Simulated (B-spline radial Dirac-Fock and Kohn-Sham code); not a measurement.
## Binding energies of Am⁺ at several levels of theory

System: americium as Am⁺ in the configuration [Rn] 5f7 7s1.

The density-functional columns are spherical, spin-unpolarised Dirac-Kohn-Sham results without Breit or QED terms: −ε is minus the orbital energy of the initial state and ΔSCF the difference of two total energies. The reference in the last column comes from Dirac-Fock energy differences between relaxed states, corrected for Breit and QED terms. All numbers are from a B-spline atomic structure program, in eV; a selection of levels is shown. For the 1s level of heavy atoms much of the gap between ΔSCF and the reference is the Breit and QED part, -824.5 eV here; for other levels the error of the functional can be larger.

| level | LDA −ε | LDA ΔSCF | PBE −ε | PBE ΔSCF | Dirac-Fock |
| --- | --- | --- | --- | --- | --- |
| 1s | 124993.0 | 125804.0 | 125083.5 | 125897.8 | 124979.7 |
| 2s | 23639.6 | 23795.1 | 23654.7 | 23809.7 | 23823.1 |
| 2p1/2 | 22856.4 | 23062.0 | 22864.1 | 23069.6 | 22960.4 |
| 2p3/2 | 18367.0 | 18522.4 | 18370.0 | 18525.2 | 18519.7 |
| 3s | 6032.5 | 6078.2 | 6036.5 | 6082.1 | 6150.0 |
| 3p1/2 | 5667.9 | 5718.0 | 5669.7 | 5719.7 | 5759.3 |
| 3p3/2 | 4625.0 | 4666.9 | 4625.5 | 4667.4 | 4718.8 |
| 3d3/2 | 4040.4 | 4091.8 | 4040.2 | 4091.6 | 4109.0 |
| 3d5/2 | 3832.5 | 3881.2 | 3832.2 | 3880.9 | 3904.4 |
| 4s | 1568.3 | 1587.7 | 1570.2 | 1589.6 | 1637.7 |
| 4p1/2 | 1401.1 | 1420.6 | 1402.0 | 1421.5 | 1459.3 |
| 4p3/2 | 1124.5 | 1141.9 | 1125.3 | 1142.7 | 1181.3 |
| 4d3/2 | 856.4 | 874.0 | 856.5 | 874.1 | 898.0 |
| 4d5/2 | 806.0 | 823.1 | 806.2 | 823.2 | 847.4 |
| 4f5/2 | 452.8 | 470.7 | 452.3 | 470.3 | 472.6 |
| 4f7/2 | 439.3 | 457.0 | 438.8 | 456.5 | 459.5 |
| 5s | 357.1 | 366.5 | 356.9 | 366.2 | 382.7 |
| 5p1/2 | 290.2 | 299.3 | 289.7 | 298.8 | 309.9 |
| 5p3/2 | 221.7 | 230.0 | 221.7 | 230.0 | 242.7 |
| 5d3/2 | 123.1 | 130.9 | 123.0 | 130.7 | 133.5 |
| 5d5/2 | 112.9 | 120.5 | 112.8 | 120.4 | 123.3 |
| 5f | 8.94 | 14.94 | 8.70 | 14.69 | 11.55 |
| 6p1/2 | 37.61 | 43.21 | 37.28 | 42.86 | 41.73 |
| 6p3/2 | 26.92 | 32.07 | 26.70 | 31.81 | 30.70 |
| 7s | 9.32 | 12.13 | 9.03 | 11.87 | 10.80 |

Q: Order the estimates of the K (1s) level by their distance from the Dirac-Fock value, nearest first.
A. PBE ΔSCF
B. PBE −ε
C. LDA −ε
D. LDA ΔSCF

A: C (13.3 eV), B (103.7 eV), D (824.2 eV), A (918.0 eV).

An eigenvalue near the reference for a deep level is a cancellation of errors: it lacks relaxation, carries self-interaction and omits Breit and QED terms.

For the outermost level NIST gives 11.7 ± 0.4 eV (semi-empirical); the differences from it are LDA −ε -2.38, LDA ΔSCF +0.43, PBE −ε -2.67, PBE ΔSCF +0.17, Dirac-Fock -0.90 eV.

Values without a named source are computed, but for edge energies of neutral atoms, which are taken from tables.
